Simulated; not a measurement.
Program: an electronic-structure code.

Input file:

```yaml
crystal:
  periodic: [false, false, false]
  atoms:
    - { symbol: Ge, position_ang: [0.349101, -0.033158, 0.075954] }
    - { symbol: Ge, position_ang: [0.223388, -0.215781, 2.497499] }
    - { symbol: H, position_ang: [-0.624406, -1.426543, 2.90326] }
    - { symbol: H, position_ang: [1.629058, -0.379499, 3.080759] }
    - { symbol: H, position_ang: [-0.417402, 1.040919, 3.097449] }
    - { symbol: F, position_ang: [2.042654, -0.193465, -0.324996] }
    - { symbol: H, position_ang: [-0.058265, 1.333439, -0.47478] }
    - { symbol: H, position_ang: [-0.340213, -1.17316, -0.674592] }
    - { symbol: S, position_ang: [-3.141645, 0.240032, 0.65695] }
    - { symbol: H, position_ang: [-3.410208, -0.95437, 1.204423] }
    - { symbol: H, position_ang: [-3.26136, 0.888786, 1.824674] }
basis:
  gaussian: { orbitals: def2-SVP }
hamiltonian:
  xc: { name: BHLYP }
neb:
  order_check: false
  images: 7
  f_tol: 0.05
  max_iterations: 8
  final_atoms:
    - { symbol: Ge, position: [-0.5887666, 0.24967596, -0.87908551] }
    - { symbol: Ge, position: [-0.13380407, -0.42455312, 3.4831075] }
    - { symbol: H, position: [-0.41094573, -0.92977285, 4.9057958] }
    - { symbol: H, position: [1.20938575, -0.97895305, 3.01221145] }
    - { symbol: H, position: [-0.12050575, 1.10160189, 3.4871863] }
    - { symbol: F, position: [0.3792209, 0.55351155, 0.53686559] }
    - { symbol: H, position: [-0.06865837, 1.18376551, -1.96261266] }
    - { symbol: H, position: [-0.41741941, -1.23844459, -1.15683503] }
    - { symbol: S, position: [-2.68115261, 0.80039757, -0.46312524] }
    - { symbol: H, position: [-2.92233024, -0.25375299, 0.33121047] }
    - { symbol: H, position: [-1.25432186, -0.93627589, 2.57188133] }
  initial_path: idpp
```

Command:

```bash
$ dft run input.yaml --threads 4 --pin off --max-ram 5120MiB --backend cpu --events-out ev --progress --plain --runs-dir out
```

Does this input run?

The program refused the input.

```
Error: 11 input errors — fix all and re-run
  1. invalid value for `neb.final_atoms`: atom 0 takes position alone, and under basis.gaussian position_ang alone
  2. invalid value for `neb.final_atoms`: atom 1 takes position alone, and under basis.gaussian position_ang alone
  3. invalid value for `neb.final_atoms`: atom 2 takes position alone, and under basis.gaussian position_ang alone
  4. invalid value for `neb.final_atoms`: atom 3 takes position alone, and under basis.gaussian position_ang alone
  5. invalid value for `neb.final_atoms`: atom 4 takes position alone, and under basis.gaussian position_ang alone
  6. invalid value for `neb.final_atoms`: atom 5 takes position alone, and under basis.gaussian position_ang alone
  7. invalid value for `neb.final_atoms`: atom 6 takes position alone, and under basis.gaussian position_ang alone
  8. invalid value for `neb.final_atoms`: atom 7 takes position alone, and under basis.gaussian position_ang alone
  9. invalid value for `neb.final_atoms`: atom 8 takes position alone, and under basis.gaussian position_ang alone
 10. invalid value for `neb.final_atoms`: atom 9 takes position alone, and under basis.gaussian position_ang alone
 11. invalid value for `neb.final_atoms`: atom 10 takes position alone, and under basis.gaussian position_ang alone
```

Cost: the BHLYP/def2-SVP path search behind this (11 atoms in its input) lasted 0.03 s of wall time on 4 threads of Intel Xeon Platinum 8259CL (Skylake/Cascade Lake). The host was shared, and the program was a development build.
